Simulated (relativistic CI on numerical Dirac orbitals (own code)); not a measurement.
**Hs4+ (6d4) in a crystal field**

Calculated by Dirac-Coulomb-Breit CI, KLI orbitals optimised for each configuration, model QED (radiative potential, 1s self-energy scaled to tabulated hydrogen-like ionisation energies), valence Slater integrals scaled by 0.9, one configuration in a parametric crystal field (own radial code). With so little scaling, terms lie 10 to 35 % too far apart, which can change the order of excited levels.

Field parameters in Wybourne normalisation: Oh B⁴₀ = 21Dq, B⁴₄ = √(5/14) B⁴₀. The field is a parameter set, without covalency.

S is read from ⟨S²⟩ = S(S + 1).

Levels (cm⁻¹, degeneracy): 0 (1), 10208 (3), 15153 (2), 15707 (3), 20530 (3), 20864 (1), 21280 (2), 22791 (3), 23046 (1), 27590 (3), 28483 (3), 29511 (1).

**Question.** Which field gives this pattern?
A. Oh, 10Dq = 17100 cm⁻¹
B. Oh, 10Dq = 24700 cm⁻¹
C. Oh, 10Dq = 9500 cm⁻¹
D. Oh, 10Dq = 32300 cm⁻¹

**Answer.** A. Oh, 10Dq = 17100 cm⁻¹, ground level with S = 1.27.
